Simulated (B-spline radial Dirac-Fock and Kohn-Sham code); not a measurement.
## Bk²⁰⁺: scattering cross sections and density moments

System: the Bk²⁰⁺ ion, configuration 1s2 2s2 2p6 3s2 3p6 3d10 4s2 4p6 4d10 4f14 5s2 5p6 5d9.

Model: configuration-average Dirac-Fock orbitals. Program: an atomic code on a B-spline grid.

| Item | Value |
| --- | --- |
| Sum of ⟨r⟩ | 24.71 bohr |
| Sum of ⟨r²⟩ | 13.17 bohr² |
| Sum of ⟨1/r⟩ | 851.50 per bohr |
| Langevin diamagnetic susceptibility | -10.4 × 10⁻⁶ cm³/mol |
| Lamb shielding (α²/3)Σ⟨1/r⟩ | 15110 ppm |

Coherent scattering is the Thomson cross section weighted by f₀², without anomalous dispersion; incoherent scattering is Klein-Nishina weighted by S. The Lamb formula is the non-relativistic shielding expression. Electron correlation is left out. A dash stands where the photon energy is too low for the impulse approximation behind that column.

| hν (keV) | coherent (b) | incoherent (b) | incoherent per electron (b) |
| --- | --- | --- | --- |
| 1 | 3912 | – | – |
| 2 | 3819 | – | – |
| 5 | 3282 | 3.288 | 0.0427 |
| 8.0478 | 2622 | 6.417 | 0.0833 |
| 10 | 2253 | 8.345 | 0.108 |
| 17.4793 | 1345 | 14.58 | 0.189 |
| 30 | 691.9 | 20.98 | 0.272 |
| 50 | 339.5 | 26.35 | 0.342 |

Values without a named source are computed, but for edge energies of neutral atoms, which are taken from tables.
